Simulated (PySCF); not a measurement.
Isomers of C3H10N2Si3, mass 158.015 u with the commonest isotopes. The calculation used PBE0/pcSseg-1 in PySCF (dipole) on a GFN2-xTB geometry, gas phase. One conformer each, none proved a minimum here; rigid rotors.

Question: Order these by dipole moment, largest first.
A. `[CH:1]#[C:2][SiH2:3][N:4]([SiH3:5])[SiH2:6][N:7]=[CH2:8]` with C2–Si3–N4–Si5 133°, Si3–N4–Si6–N7 -8°, N4–Si6–N7–C8 124°
B. `[CH2:1]=[CH:2][SiH2:3][N:4]([SiH3:5])[SiH2:6][C:7]#[N:8]` with C1–C2–Si3–N4 -1°, C2–Si3–N4–Si5 100°, Si3–N4–Si6–C7 13°
C. `[CH3:1][NH:2][Si:3]1([C:4]#[N:5])[SiH2:6][CH2:7][SiH2:8]1` with C1–N2–Si3–C4 -178°

Answer: C (4.14 D), B (3.19 D), A (1.89 D).

Question: Order these by rotational constant C, smallest first.
A. `[CH:1]#[C:2][SiH2:3][N:4]([SiH3:5])[SiH2:6][N:7]=[CH2:8]` with C2–Si3–N4–Si5 133°, Si3–N4–Si6–N7 -8°, N4–Si6–N7–C8 124°
B. `[CH2:1]=[CH:2][SiH2:3][N:4]([SiH3:5])[SiH2:6][C:7]#[N:8]` with C1–C2–Si3–N4 -1°, C2–Si3–N4–Si5 100°, Si3–N4–Si6–C7 13°
C. `[CH3:1][NH:2][Si:3]1([C:4]#[N:5])[SiH2:6][CH2:7][SiH2:8]1` with C1–N2–Si3–C4 -178°

Answer: A (674.0 MHz), B (737.5 MHz), C (798.1 MHz).

Question: Order these by out-of-plane moment Σ m c² = (Ia + Ib − Ic)/2, largest first.
A. `[CH3:1][NH:2][Si:3]1([C:4]#[N:5])[SiH2:6][CH2:7][SiH2:8]1` with C1–N2–Si3–C4 -178°
B. `[CH2:1]=[CH:2][SiH2:3][N:4]([SiH3:5])[SiH2:6][C:7]#[N:8]` with C1–C2–Si3–N4 -1°, C2–Si3–N4–Si5 100°, Si3–N4–Si6–C7 13°
C. `[CH:1]#[C:2][SiH2:3][N:4]([SiH3:5])[SiH2:6][N:7]=[CH2:8]` with C2–Si3–N4–Si5 133°, Si3–N4–Si6–N7 -8°, N4–Si6–N7–C8 124°

Answer: A (155.72 u·Å²), B (82.79 u·Å²), C (48.63 u·Å²).

```json
{"SMILES": "C#C[SiH2]N([SiH3])[SiH2]N=C", "point group": "C1", "Ia (u·Å²)": "324.36", "Ib (u·Å²)": "522.76", "Ic (u·Å²)": "749.85", "κ": "-0.34", "μa (D)": "1.44", "μb (D)": "0.57", "μc (D)": "1.08"}
{"SMILES": "C=C[SiH2]N([SiH3])[SiH2]C#N", "point group": "C1", "Ia (u·Å²)": "353.42", "Ib (u·Å²)": "497.42", "Ic (u·Å²)": "685.26", "κ": "-0.20", "μa (D)": "3.13", "μb (D)": "0.16", "μc (D)": "0.59"}
{"SMILES": "CN[Si]1(C#N)[SiH2]C[SiH2]1", "point group": "C1", "Ia (u·Å²)": "410.20", "Ib (u·Å²)": "534.47", "Ic (u·Å²)": "633.23", "κ": "-0.32", "μa (D)": "2.01", "μb (D)": "3.55", "μc (D)": "0.75"}
```

Run times: 3 timed runs behind this (PBE0/pcSseg-1 NMR shielding; inputs of 18 atoms) took 49 to 88 s of wall time each, on one thread of Arm Neoverse N1 or Arm Neoverse V2. The hosts were shared, so the times are rough.
